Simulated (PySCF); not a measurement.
All values below come from TPSSh-D3(BJ)/def2-TZVP // B3LYP-D3(BJ)/def2-TZVP (PySCF). All species are isolated molecules in the gas phase. 

Reference species (SMILES): `O1[CH]CC1` (neutral, multiplicity 2).

```yaml
dipole_moment: 1.89 D
```

Changed species: `[CH]1COC1` (H atom removed from C1; the reference has H atom removed from C2).

### Question
Predict the effect on the dipole moment.

### Answer
the dipole moment drops by 0.15 D, to 1.74 D.
